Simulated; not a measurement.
Reactions of `O[CH2][GaH][Br]`.

Computed with an electronic-structure code on PBE0-D4/def2-TZVP structures; ΔE is electronic, products minus reactants. CBS: MP2 limit from def2 TZ/QZ plus the TZ coupled-cluster correction, frozen cores. This one scheme is used for every species. Double bonds are as drawn, so ΔE can hold a change between cis and trans. For Br, Ga outer-core shells are correlated without core-valence functions, which leaves a few kJ/mol of doubt a bond. Scalar relativity is left out up to krypton. Each species was taken in one conformer, which may not be the lowest.

Problem. Order these by ΔE at CCSD(T)/CBS, lowest first. (Best estimate.)
A. `O[CH2][GaH][Br]` + `F/C=C/Cl` → `[F][GaH][Br]` + `OC/C=C/Cl`
B. `O[CH2][GaH][Br]` + `C[SiH2]S[SiH3]` → `C[SiH2][GaH][Br]` + `OCS[SiH3]`
C. `O[CH2][GaH][Br]` + `OC(O)Br` → `[Br][GaH][Br]` + `OCC(O)O`
D. `O[CH2][GaH][Br]` + `N[SiH](F)S` → `[NH2][GaH][Br]` + `OC[SiH](F)S`
E. `O[CH2][GaH][Br]` + H₂ → `O[CH2][GaH2]` + HBr
F. `O[CH2][GaH][Br]` + CH₄ → `[CH3][GaH][CH2]O` + HBr
G. `O[CH2][GaH][Br]` + H–F → `[F][GaH][Br]` + CH₃OH
H. `O[CH2][GaH][Br]` + `O=CO[SiH3]` → `[SiH3][O][GaH][Br]` + `O=CCO`

Solution. C (-195.8 kJ/mol), A (-174.7 kJ/mol), G (-100.3 kJ/mol), H (-77.6 kJ/mol), D (+11.3 kJ/mol), B (+69.6 kJ/mol), E (+137.8 kJ/mol), F (+164.6 kJ/mol).

Largest T1 diagnostic: 0.016, for `O=CO[SiH3]`.

Wall times of runs on species here (2 to 12 atoms): PBE0-D4/def2-TZVP relaxation (23 runs), 0.15 s to 4.6 min each; PBE0-D4/def2-TZVP vibrational analysis (20 runs), 0.15 s to 3.7 min each. They ran on 2 to 4 threads of various AMD EPYC, Arm Neoverse and Intel Xeon processors (where recorded). Some hosts were shared, and the program was a development build.
